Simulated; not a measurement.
# A basis-limit estimate, worked out

An elementary step of CH$_{5}$ClOSi, closed shell (SiHCl ([SiH][Cl]) + CH₄O ([CH3][OH]) → CH₅ClOSi ([CH3][O][SiH2][Cl]); bonds formed: Si1–H3; dative contacts that become bonds: Si1–O4; bonds broken: H3–O4). “Start” is the structure reached by relaxing down from the saddle towards the reactants; PBE0-D4/def2-TZVP structures. The saddle:

```
9
angstrom
Si -1.1193 -0.4489 -1.1744
Cl 0.5648 -1.4672 -1.8583
H -0.8830 1.1174 -0.7352
O -0.5538 0.4806 0.2959
C 0.7400 0.4776 0.8997
H -1.9346 -1.5754 -0.6113
H 1.5267 0.5498 0.1461
H 0.8607 -0.4564 1.4519
H 0.7985 1.3223 1.5857
```

Computed with an electronic-structure code (basis: def2-TZVPP and def2-QZVPP); correlated methods freeze the cores.

Energies in eV:

| quantity | saddle | start |
| --- | --- | --- |
| Hartree–Fock, triple zeta (X = 3) | -23512.81545 | -23514.59014 |
| Hartree–Fock, quadruple zeta (X = 4) | -23513.56861 | -23515.33266 |
| MP2 correlation, X = 3 | -20.47348 | -19.82630 |
| MP2 correlation, X = 4 | -22.11265 | -21.46273 |
| CCSD(T) correlation, X = 3 | -22.49303 | -21.95265 |

Problem. Work out the barrier at the basis limit: extrapolate Hartree–Fock as E(X) = E∞ + A exp(−7.88 √X) and the MP2 correlation as E(X) = E∞ + B X^−2.97 (the exponents that Neese and Valeev fitted for def2-TZVPP and QZVPP), then add CCSD(T) − MP2 in triple zeta.

Solution. Each step is linear, so take the differences first (saddle − start): Hartree–Fock 1.77469 (X = 3) and 1.76405 (X = 4); MP2 correlation -0.64718 and -0.64992; CCSD(T) correlation -0.54038.
Two points give E∞ = E(4) + w [E(4) − E(3)], with w = 1/(exp(7.88 (2 − √3)) − 1) = 0.1377 for Hartree–Fock and w = 1/((4/3)^2.97 − 1) = 0.7407 for the correlation.
Hartree–Fock: 1.76405 + 0.1377 × (-0.01064) = 1.7626 eV.
MP2 correlation: -0.64992 + 0.7407 × (-0.00274) = -0.6519 eV.
CCSD(T) − MP2: -0.54038 − (-0.64718) = 0.1068 eV.
Sum: 1.7626 + (-0.6519) + 0.1068 = 1.2175 eV, or 28.08 kcal/mol. Plain CCSD(T) in triple zeta gives 1.2343 eV, so the larger basis shifts the result by -0.0168 eV.

No T1 diagnostic of these runs exceeds 0.014. The restricted Hartree–Fock reference is unstable towards an unrestricted one at one or more of these structures.

Losses and insertions of silylenes and their heavier kin drive the gas-phase chemistry of silicon and germanium vapour deposition.

Labels in which every atom is bracketed show which atoms are joined, not bond orders.

For scale, one of the runs: CCSD(T)/def2-TZVPP, 216 basis functions (an equivalent command: `dft run in.yaml --threads 4`). The run took 52 s on 4 CPU threads (shared host), with 3.1 GiB of host memory at its peak.
